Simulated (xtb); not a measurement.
xtb input (GFN1-xTB):

```bash
xtb mol.xyz --gfn 1 --sp --chrg -1 --uhf 1
```
mol.xyz:
```
3

Hg    -0.01061755    -0.20315876    -0.26076736
Br    -0.25589637     2.37141681    -1.35770337
Br     0.28016507    -1.90705393     1.95374305
```

End of the output:

```
         :::::::::::::::::::::::::::::::::::::::::::::::::::::
         ::                     SUMMARY                     ::
         :::::::::::::::::::::::::::::::::::::::::::::::::::::
         :: total energy              -8.896147022482 Eh    ::
         :: gradient norm              0.018658858407 Eh/a0 ::
         :: HOMO-LUMO gap              3.374886162159 eV    ::
         ::.................................................::
         :: SCC energy                -8.895783090029 Eh    ::
         :: -> electrostatic           0.116379829554 Eh    ::
         :: repulsion energy           0.000661571722 Eh    ::
         :: dispersion energy         -0.001025504175 Eh    ::
         :: halogen bond corr.         0.000000000000 Eh    ::
         :: add. restraining           0.000000000000 Eh    ::
         :: total charge              -1.000000000000 e     ::
         :::::::::::::::::::::::::::::::::::::::::::::::::::::

           -------------------------------------------------
          |                Property Printout                |
           -------------------------------------------------

    * Orbital Energies and Occupations

         #    Occupation            Energy/Eh            Energy/eV
      -------------------------------------------------------------
         1        2.0000           -0.4366317             -11.8814
         2        2.0000           -0.4358372             -11.8597
         3        2.0000           -0.3019648              -8.2169
         4        2.0000           -0.2054055              -5.5894
         5        2.0000           -0.1891617              -5.1474
         6        2.0000           -0.1888785              -5.1396
         7        2.0000           -0.1827278              -4.9723
         8        2.0000           -0.1827186              -4.9720
         9        1.0000           -0.1014439              -2.7604 (HOMO)
        10                          0.0225809               0.6145 (LUMO)
        11                          0.0432432               1.1767
        12                          0.1508884               4.1059
        13                          0.1696601               4.6167
        14                          0.1696623               4.6167
        15                          0.1697166               4.6182
Note: The following floating-point exceptions are signalling: IEEE_DENORMAL
normal termination of xtb
        16                          0.1697238               4.6184
        17                          0.1699634               4.6249
        18                          0.1703639               4.6358
        19                          0.2011717               5.4742
        20                          0.2106553               5.7322
       ...                                ...                  ...
        22                          0.4233776              11.5207
      -------------------------------------------------------------
                  HL-Gap            0.1240248 Eh            3.3749 eV
             Fermi-level           -0.0907564 Eh           -2.4696 eV

  Mulliken/CM5 charges         n(s)   n(p)   n(d)
     1Hg   -0.36109 -0.33268   1.679  0.682  0.000
     2Br   -0.31945 -0.33366   1.953  5.350  0.017
     3Br   -0.31945 -0.33366   1.953  5.350  0.017

Wiberg/Mayer (AO) data.
largest (>0.10) Wiberg bond orders for each atom

 ---------------------------------------------------------------------------
     #   Z sym  total        # sym  WBO       # sym  WBO       # sym  WBO
 ---------------------------------------------------------------------------
     1  80 Hg   1.579 --     2 Br   0.789     3 Br   0.789
     2  35 Br   0.789 --     1 Hg   0.789
     3  35 Br   0.789 --     1 Hg   0.789
 ---------------------------------------------------------------------------

Topologies differ in total number of bonds
Writing topology from bond orders to xtbtopo.mol

 dipole moment from electron density (au)
     X       Y       Z
  -0.0014  -0.0276  -0.0354  total (Debye):    0.114

           -------------------------------------------------
          | TOTAL ENERGY               -8.896147022482 Eh   |
          | GRADIENT NORM               0.018658858407 Eh/α |
          | HOMO-LUMO GAP               3.374886162159 eV   |
           -------------------------------------------------

------------------------------------------------------------------------
------------------------------------------------------------------------
 total:
 SCF:
```
